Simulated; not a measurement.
Results of a calculation; reference values are marked as such.
Ca XVII, 4 electrons, occupied as [He] 2s2. Level of theory: non-relativistic Kohn-Sham, exchange-only PBE, spin-polarised, spherical densities, point nucleus (a radial shooting solver on a logarithmic mesh with Libxc functionals).

Local quantities along the radius. ELF = 1/(1 + alpha^2) is the electron localisation function; alpha = (tau - tau_W)/tau_unif compares the Pauli kinetic energy density with that of the uniform gas (summed over spins); 4 pi r^2 rho is in e/bohr; s = |grad rho|/(2 (3 pi^2)^(1/3) rho^(4/3)) is the reduced gradient.

r (bohr),ELF,alpha,4 pi r^2 rho,s
0.002753,1.000,3.575e-06,0.4642,0.3822
0.00303,1.000,4.389e-06,0.5562,0.3837
0.003336,1.000,5.394e-06,0.6658,0.3853
0.003672,1.000,6.640e-06,0.7959,0.3870
0.004042,1.000,8.187e-06,0.9502,0.3890
0.004449,1.000,0.00001011,1.133,0.3911
0.004897,1.000,0.00001251,1.348,0.3935
0.005434,1.000,0.00001580,1.624,0.3964
0.005981,1.000,0.00001964,1.925,0.3994
0.006584,1.000,0.00002448,2.277,0.4027
0.007247,1.000,0.00003061,2.687,0.4063
0.007978,1.000,0.00003838,3.161,0.4104
0.008781,1.000,0.00004830,3.709,0.4149
0.009666,1.000,0.00006102,4.337,0.4199
0.01064,1.000,0.00007742,5.053,0.4256
0.01171,1.000,0.00009869,5.865,0.4318
0.01289,1.000,0.0001265,6.777,0.4388
0.01419,1.000,0.0001630,7.793,0.4467
0.01562,1.000,0.0002113,8.915,0.4555
0.0172,1.000,0.0002759,10.14,0.4654
0.01893,1.000,0.0003631,11.46,0.4766
0.02083,1.000,0.0004819,12.86,0.4892
0.02293,1.000,0.0006457,14.31,0.5035
0.02545,1.000,0.0008969,15.93,0.5213
0.02801,1.000,0.001229,17.40,0.5400
0.03083,1.000,0.001707,18.81,0.5615
0.03394,1.000,0.002405,20.10,0.5862
0.03736,1.000,0.003443,21.21,0.6148
0.04113,1.000,0.005016,22.06,0.6479
0.04527,1.000,0.007453,22.59,0.6865
0.04983,1.000,0.01132,22.73,0.7317
0.05485,1.000,0.01761,22.44,0.7850
0.06038,0.999,0.02816,21.70,0.8480
0.06646,0.998,0.04639,20.49,0.9226
0.07316,0.994,0.07891,18.88,1.011
0.08053,0.981,0.1389,16.92,1.115
0.08864,0.940,0.2530,14.73,1.235
0.09758,0.816,0.4746,12.47,1.366
0.1074,0.550,0.9054,10.29,1.494
0.1192,0.237,1.792,8.208,1.586
0.1312,0.094,3.110,6.700,1.561
0.1444,0.046,4.552,5.684,1.359
0.159,0.037,5.088,5.187,0.9979
0.175,0.055,4.143,5.170,0.6282
0.1926,0.132,2.564,5.520,0.4009
0.212,0.362,1.328,6.073,0.3416
0.2334,0.717,0.6282,6.633,0.3948
0.2569,0.924,0.2873,7.015,0.5072
0.2828,0.983,0.1305,7.078,0.6515
0.3113,0.996,0.05948,6.755,0.8208
0.3426,0.999,0.02723,6.062,1.020
0.3771,1.000,0.01248,5.093,1.262
0.4151,1.000,0.005692,3.987,1.567
0.457,1.000,0.002570,2.895,1.966
0.503,1.000,0.001141,1.939,2.508
0.5582,1.000,0.0004612,1.138,3.343
0.6144,1.000,0.0001939,0.6298,4.480
0.6763,1.000,0.00007882,0.3140,6.189
0.7444,1.000,0.00003078,0.1396,8.849
0.8195,1.000,0.00001148,0.05480,13.15
0.902,1.000,4.062e-06,0.01876,20.38
0.9929,1.000,1.353e-06,0.005527,33.13
1.093,1.000,4.212e-07,0.001383,56.77

On this mesh the ELF has minima near r = 0.16 bohr, which separate the shells.

The run behind this took 0.08 s (wall time) on one thread of AMD EPYC 7R43. The host was shared, so the time is rough.
